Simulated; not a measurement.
Basis sets compared for SnH2Me(tBu) (C5H14Sn). Charge 0, multiplicity 1. Geometry r2SCAN-D4/def2-SVP. The program on 4 threads of Arm Neoverse V2 on a shared host; times are rough, and most runs start from earlier orbitals.

```
atom    x (Å)    y (Å)    z (Å)
  C1  -0.6798   1.9455  -1.9577
  C2   0.1307  -0.4841   0.5463
  C3   0.3392   0.6251   1.5798
  C4   1.0468  -1.6701   0.8522
  C5  -1.3323  -0.9329   0.5434
 Sn6   0.6311   0.3046  -1.4463
  H7   2.2662   0.8521  -1.4508
  H8   0.4633  -0.9494  -2.6178
  H9  -0.5903   2.7494  -1.2121
 H10  -1.7241   1.6011  -1.9864
 H11  -0.4150   2.3501  -2.9455
 H12   0.0896   0.2537   2.5932
 H13   1.3849   0.9747   1.6088
 H14  -0.3053   1.4995   1.3871
 H15   2.1114  -1.3820   0.8582
 H16   0.9224  -2.4894   0.1245
 H17   0.8139  -2.0831   1.8537
 H18  -1.5211  -1.7304  -0.1947
 H19  -2.0219  -0.0997   0.3261
 H20  -1.6098  -1.3346   1.5379
```

In the def2 sets Sn takes a core potential; there is no spin–orbit coupling. Another isomer (singlet) lies 0.47 eV lower at PBE0-D4/def2-TZVP; other spin states weren't run for this one.

Binding counts from free atoms (C triplet, Sn triplet, H doublet) in the same basis, without a counterpoise term.

| level | functions | energy (Eh) | HOMO (eV) | LUMO (eV) | binding per atom (eV) | wall time |
| --- | --- | --- | --- | --- | --- | --- |
| PBE-D4/def2-SVP | 166 | -412.8003 | -5.87 | 0.15 | 3.84 | 2 s |
| PBE0-D4/def2-SVP | 166 | -412.8601 | -6.98 | 0.99 | 3.81 | 2.7 s |

Problem. Estimate the rows for PBE-D4/def2-TZVP (with forces), PBE0-D4/def2-TZVP.

Solution. 
```csv
level,functions,energy (Eh),HOMO (eV),LUMO (eV),binding per atom (eV),wall time
PBE-D4/def2-TZVP (with forces),289,-413.0286,-5.94,-0.26,3.82,4.6 s
PBE0-D4/def2-TZVP,289,-413.0803,-7.01,0.48,3.78,6.5 s
```
